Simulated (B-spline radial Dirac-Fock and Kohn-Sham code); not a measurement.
# EELS cross sections of the At O1 (5s) edge

System: neutral astatine in the configuration [Xe] 4f14 5d10 6s2 6p5. Calculated with a radial B-spline solver, using the first Born approximation with generalised oscillator strengths from a Dirac-Hartree-Slater potential (longitudinal and transverse terms; continuum final states only, so no white lines or fine structure). The edge is taken at 195.0 eV (tabulated value).

Edge shape dσ/dE in barn per eV:

```
E − edge (eV)  80 kV, 20 mrad  100 kV, 100 mrad  200 kV, 10 mrad
            1            21.5              50.1             10.3
            3            22.2              54.2             10.5
            6            22.9              60.0             10.8
           10            25.7              81.9             11.6
           15            26.2              95.1             11.6
           20            23.3              83.3             10.6
           30            19.0              68.6             9.02
           40            16.0              59.3             7.84
           50            13.9              52.2             6.96
           65            11.6              44.9             6.00
           80            9.96              40.0             5.29
          100            8.33              35.0             4.53
          125            6.81              29.7             3.78
          150            5.69              25.1             3.21
          200            4.18              18.1             2.38
          250            3.16              13.4             1.81
          300            2.44              10.3             1.40
```

For the first setting the maximum lies 15 eV above the edge. The intensity 300 eV above the edge is 9.3 % of the maximum.
